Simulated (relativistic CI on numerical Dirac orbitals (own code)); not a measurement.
**Judd-Ofelt analysis for No4+**

Calculated at this level of theory: Dirac-Coulomb-Breit CI, KLI orbitals optimised for each configuration, a model potential for QED, unscaled Slater integrals (own radial code, finite nucleus).

Configuration 5f12 alone, in intermediate coupling. Take Ω₂ = 2.33, Ω₄ = 5.71, Ω₆ = 4.27 (10⁻²⁰ cm²) and refractive index n = 2.03 as given. A_ED = 64π⁴e²ν³ n(n² + 2)²/[27h(2J + 1)] Σ Ω_λ |U^λ|², in Gaussian units with ν in cm⁻¹, and A_MD is n³ times the free-ion magnetic-dipole rate; a dash marks a rate that is forbidden or under 2 % of the level's free-ion decay.

Emitting level 3P_2 at 36677 cm⁻¹ (radiative decay alone: multiphonon quenching in a host is left out, and the level can lie too high or too low):

```
  To  ν (cm⁻¹)  U² squared  U⁴ squared  U⁶ squared  Free-ion A(M1) (s⁻¹)
3H_6     36677      0.0000      0.4225      0.2189                     -
3F_4     31997      0.3711      0.1617      0.0010                     -
3H_5     19233      0.0000      0.0008      0.0686                     -
1D_2     18933      0.0448      0.0972      0.0000                  77.8
3H_4     14409      0.3535      0.0089      0.2325                     -
3F_3     13087      0.2410      0.0780      0.0000                  32.9
```

Problem. Give the rates, branching ratios and the radiative lifetime.

Solution. The rates are:

```json
{"To": "3H_6", "λ (nm)": "273", "A_ED (s⁻¹)": "202000", "A_MD (s⁻¹)": "0", "β (%)": "69.1"}
{"To": "3F_4", "λ (nm)": "313", "A_ED (s⁻¹)": "71800", "A_MD (s⁻¹)": "0", "β (%)": "24.6"}
{"To": "3H_5", "λ (nm)": "520", "A_ED (s⁻¹)": "2590", "A_MD (s⁻¹)": "0", "β (%)": "0.9"}
{"To": "1D_2", "λ (nm)": "528", "A_ED (s⁻¹)": "5470", "A_MD (s⁻¹)": "651", "β (%)": "2.1"}
{"To": "3H_4", "λ (nm)": "694", "A_ED (s⁻¹)": "6830", "A_MD (s⁻¹)": "0", "β (%)": "2.3"}
{"To": "3F_3", "λ (nm)": "764", "A_ED (s⁻¹)": "2760", "A_MD (s⁻¹)": "275", "β (%)": "1.0"}
```

τ_rad = 3.42e-06 s. Computed level positions enter as ν³, so measured ones would change the rates. For the strongest line (273 nm) and an assumed effective width Δλ = 2.2 nm (300 cm⁻¹), the Füchtbauer-Ladenburg formula σ = λ⁴A/(8πcn²Δλ) gives a peak emission cross-section of 16 × 10⁻²⁰ cm². The line to 3F_4 has a large U² element and is therefore hypersensitive to the surroundings through Ω₂.

Run time: the run behind this took 0.26 s (wall time) on one thread (processor not recorded).
